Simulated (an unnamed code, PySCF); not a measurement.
Donor–acceptor adduct: BFH2 (SMILES BF) (first 4 atoms) with H2O (SMILES O); geometry from B3LYP-D3(BJ)/def2-TZVP, rigid monomers moved along the line of their centres of mass till B1···O5 is 2.03 Å.
(charge 0, multiplicity 1):
```xyz
7

B     -0.32078     0.54307     1.32238
F     -0.58586    -0.69213     0.77600
H      0.71386     1.04777     0.98143
H     -1.28113     1.23265     1.53136
O      0.17341     0.13658     3.25204
H      0.91819    -0.48084     3.22596
H     -0.57455    -0.34131     3.63773
```

Monomers are frozen at their geometry in the pair; levels with a basis set take the counterpoise correction. Rows marked so take none.

Cores are frozen in the correlated methods. CBS: X⁻³ extrapolation of the correlation energy, Hartree–Fock from the larger set. Rows in 6-31G*, STO-3G carry no dispersion term and start afresh at each structure (6-31G* with six Cartesian d functions).

The values were computed with the unnamed code (Gaussian basis) for Hartree–Fock, density functionals and correlated methods; PySCF for 6-31G* rows, STO-3G rows, the dispersion terms. Values without a source in brackets are computed.

```
level                                  interaction energy (kcal/mol)
-------------------------------------  -----------------------------
HF/STO-3G (no counterpoise)                                   -26.60
HF/6-31G* (no counterpoise)                                   -14.60
B3LYP-D3(BJ)/def2-TZVPPD                                      -14.35
PBE0/def2-TZVPPD                                              -15.23
M06-2X/6-31G* (no counterpoise)                                    …
wB97X-V/def2-TZVPPD                                           -14.95
MP2/CBS(aug-cc-pVDZ, aug-cc-pVTZ)                             -14.52
SCS-MP2/aug-cc-pVDZ                                                …
CCSD(T)/CBS(aug-cc-pVDZ, aug-cc-pVTZ)                         -14.43
```

### Question
Fill in the missing entries.

### Answer

- M06-2X/6-31G* (no counterpoise), interaction energy (kcal/mol): -19.97
- SCS-MP2/aug-cc-pVDZ, interaction energy (kcal/mol): -11.92

The unnamed code is an electronic-structure program.
